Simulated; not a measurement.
Species: Cu4+. Configuration: [Ar] 3d6.5 4d0.5 (fractional occupations, a model configuration).

All-electron calculation, scalar-relativistic Kohn-Sham, SCAN, spin-polarised, spherical densities, finite nucleus; open shells are filled with parallel spins first; meta-GGA in the generalised Kohn-Sham scheme; Fermi nuclear charge, rms radius 3.8823 fm. Program: a radial shooting solver on a logarithmic mesh with Libxc functionals.

Energy parts (eV):
total: -44894.445
kinetic: 45570.464
electron-nucleus: -106190.711
Hartree: 17512.629
exchange-correlation: -1786.827

Orbitals (lengths in bohr, moments of r in powers of bohr; <r^-3> diverges for s and p1/2; r(90%) holds 90 % of the orbital's charge):
orbital  occ.  eigenvalue (eV)      <r>     <r^2>  <r^-3>  r(90%)
1s up       1        -8957.523  0.05215  0.003659       -  0.0932
1s down     1        -8957.509  0.05215  0.003659       -  0.0932
2s up       1        -1155.571   0.2350   0.06519       -   0.364
2s down     1        -1151.971   0.2345   0.06490       -   0.363
2p up       3        -1006.091   0.2066   0.05238   705.0   0.338
2p down     3        -1003.416   0.2061   0.05209   708.0   0.337
3s up       1        -197.6524   0.6932    0.5522       -    1.03
3s down     1        -191.4329   0.6973    0.5590       -    1.04
3p up       3        -152.6102   0.7175    0.6019   96.63    1.09
3p down     3        -146.3998   0.7236    0.6127   94.23    1.11
3d up       5         -80.1879   0.7770    0.7453   10.34    1.28
3d down   1.5         -73.8441   0.7960    0.7861   9.982    1.32
4d up     0.5         -26.8073    2.736     8.487   1.081    4.01

The highest occupied level is 4d up at -26.807 eV. Spin moment in Bohr magnetons: 4. The spin density at the nucleus is -1.264 e/bohr^3 (1s -0.050, 2s -4.303, 3s 3.089). Summed over all electrons, <r^2> = 14.36 bohr^2, which gives a Langevin (diamagnetic) susceptibility term of -11.4 x 10^-6 cm^3/mol.

The run behind this took 0.15 s of wall time on one thread (processor not recorded).
